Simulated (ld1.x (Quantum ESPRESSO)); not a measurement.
How hard is this carbon PAW potential?

carbon (C), PAW, made with ld1.x (Quantum ESPRESSO) 7.5 (Wu–Cohen, non-relativistic). Core [He], reference 2s2 2p1.5 (charge +0.5). Waves: 2s (bound): rcut 0.70, rcutus 0.95 bohr; 2s channel at -1.05 Ry: rcut 0.70, rcutus 0.95 bohr; 2p (bound): rcut 1.85, rcutus 2.35 bohr; 2p channel at 1.35 Ry: rcut 1.85, rcutus 2.35 bohr. Local part: all-electron potential smoothed inside 2.00 bohr (lloc = -1). Core correction: a·sin(br)/r model core, default radius (core density twice the valence density). Augmentation charge: BESSEL, radius 0.55 bohr.

The pseudo-atom Hamiltonian at the reference potential is diagonalised in spherical Bessel functions j_l(qr) that vanish at 20 bohr, with q² up to the cutoff. All-electron valence levels (Ry): 2s -1.4172, 2p -0.7850.

Question: How do the lowest levels (Ry) of each channel move with the cutoff, and are there ghosts?

Answer:

```json
{"cutoff (Ry)": "8", "s #1": "-1.3284", "s #2": "-0.1576", "p #1": "-0.7533", "p #2": "-0.0834", "d #1": "-0.0177", "d #2": "0.0647", "f #1": "0.0411", "f #2": "0.1623", "Σ f·Δε (mRy)": "225.0"}
{"cutoff (Ry)": "12", "s #1": "-1.3458", "s #2": "-0.1590", "p #1": "-0.7835", "p #2": "-0.0843", "d #1": "-0.0177", "d #2": "0.0647", "f #1": "0.0411", "f #2": "0.1623", "Σ f·Δε (mRy)": "144.9"}
{"cutoff (Ry)": "21", "s #1": "-1.3915", "s #2": "-0.1632", "p #1": "-0.7849", "p #2": "-0.0844", "d #1": "-0.0177", "d #2": "0.0647", "f #1": "0.0411", "f #2": "0.1623", "Σ f·Δε (mRy)": "51.6"}
{"cutoff (Ry)": "30", "s #1": "-1.4098", "s #2": "-0.1649", "p #1": "-0.7849", "p #2": "-0.0844", "d #1": "-0.0177", "d #2": "0.0647", "f #1": "0.0411", "f #2": "0.1623", "Σ f·Δε (mRy)": "14.8"}
{"cutoff (Ry)": "45", "s #1": "-1.4168", "s #2": "-0.1656", "p #1": "-0.7850", "p #2": "-0.0844", "d #1": "-0.0177", "d #2": "0.0647", "f #1": "0.0411", "f #2": "0.1623", "Σ f·Δε (mRy)": "0.8"}
{"cutoff (Ry)": "55", "s #1": "-1.4170", "s #2": "-0.1657", "p #1": "-0.7850", "p #2": "-0.0844", "d #1": "-0.0177", "d #2": "0.0647", "f #1": "0.0411", "f #2": "0.1623", "Σ f·Δε (mRy)": "0.4"}
{"cutoff (Ry)": "400", "s #1": "-1.4172", "s #2": "-0.1657", "p #1": "-0.7850", "p #2": "-0.0844", "d #1": "-0.0177", "d #2": "0.0647", "f #1": "0.0411", "f #2": "0.1623", "Σ f·Δε (mRy)": "0.0"}
```

Result: no extra level below or beside the all-electron valence levels (s, p, d, f tested); 10 mRy is reached at 35 Ry and 1 mRy at 45 Ry.

Test run stopped at test 3 of 7 (negative rho).

Time and hardware: the calculation behind this took 0.49 s of wall time on one thread (processor not recorded).
